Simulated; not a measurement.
Isolated molecules relaxed with PBE0-D4/def2-TZVP; ΔE leaves out vibrations. CBS: MP2 limit from def2 TZ/QZ plus the TZ coupled-cluster correction, frozen cores. DFT in def2-TZVPP. Each species was taken in one conformer, which may not be the lowest.

Consider the redistribution: `C[SiH](O)[SiH](O)O` + `O[SiH2]C[SiH](O)F` → `O[SiH2]C[SiH](O)O` + `C[Si@H](O)[Si@H](O)F`.

```
             level  ΔE (kcal/mol)
           PBE0-D4            1.3
           ωB97X-V            1.4
               PBE            1.1
            r2SCAN            1.2
              PBE0            1.2
     HF/def2-QZVPP            1.5
    MP2/def2-QZVPP            1.6
SCS-MP2/def2-QZVPP            1.6
```

Q: What does CCSD(T)/CBS give? (An estimate is asked.)

A: Computed: +1.6 kcal/mol. The listed levels differ from it by -0.3, -0.2, -0.5, -0.4, -0.4, -0.1, 0.0, 0.0 kcal/mol.

Largest T1 diagnostic among the species: 0.012.

CCSD(T)/CBS has its own doubt, a few kJ/mol and more with outer-core shells, so smaller differences from it don't rank the levels.

Wall-clock time of a run on species here: PBE0-D4/def2-TZVP vibrational analysis, 2.7 min. It ran on one NVIDIA H100 GPU, with 2 threads (processor not recorded). Shared GPU; development build.
